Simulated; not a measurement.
Er III, 66 electrons, occupied as [Xe] 4f11 5d1 (not the ground configuration). Method: non-relativistic Kohn-Sham, PBE, spin-polarised, spherical densities, point nucleus; open shells are filled with parallel spins first (spin-orbit coupling, left out, can overturn this in heavy ions); relativity is left out, which matters for an element this heavy; computed with a radial shooting solver on a logarithmic mesh with Libxc functionals.

Normalised radial functions P(r) = r R(r), r in bohr:

| r | 5p up | 4f up |
|---|---|---|
| 0.001142 | 0.0007 | 0.0000 |
| 0.001774 | 0.0017 | 0.0000 |
| 0.002754 | 0.0040 | 0.0000 |
| 0.004276 | 0.0092 | 0.0000 |
| 0.006639 | 0.0205 | 0.0000 |
| 0.01039 | 0.0441 | 0.0000 |
| 0.01614 | 0.0868 | 0.0003 |
| 0.02505 | 0.1514 | 0.0013 |
| 0.0389 | 0.2135 | 0.0060 |
| 0.0604 | 0.1928 | 0.0254 |
| 0.09379 | -0.0097 | 0.0925 |
| 0.1456 | -0.2870 | 0.2760 |
| 0.2261 | -0.1853 | 0.6329 |
| 0.3511 | 0.3532 | 1.0425 |
| 0.5451 | 0.3397 | 1.1701 |
| 0.8532 | -0.5094 | 0.8840 |
| 1.325 | -0.9455 | 0.4715 |
| 2.057 | -0.5725 | 0.1729 |
| 3.194 | -0.1395 | 0.0384 |
| 4.959 | -0.0106 | 0.0039 |
| 7.7 | -0.0001 | 0.0001 |

5p up: eigenvalue -42.828 eV, 3 radial nodes at r = 0.0924, 0.266, 0.666 bohr, <r> = 1.50 bohr, 90 % of the charge inside 2.19 bohr. 4f up: eigenvalue -29.405 eV, 0 radial nodes, <r> = 0.737 bohr, 90 % of the charge inside 1.25 bohr.

Time and hardware: the calculation behind this took 0.32 s on one thread (processor not recorded).
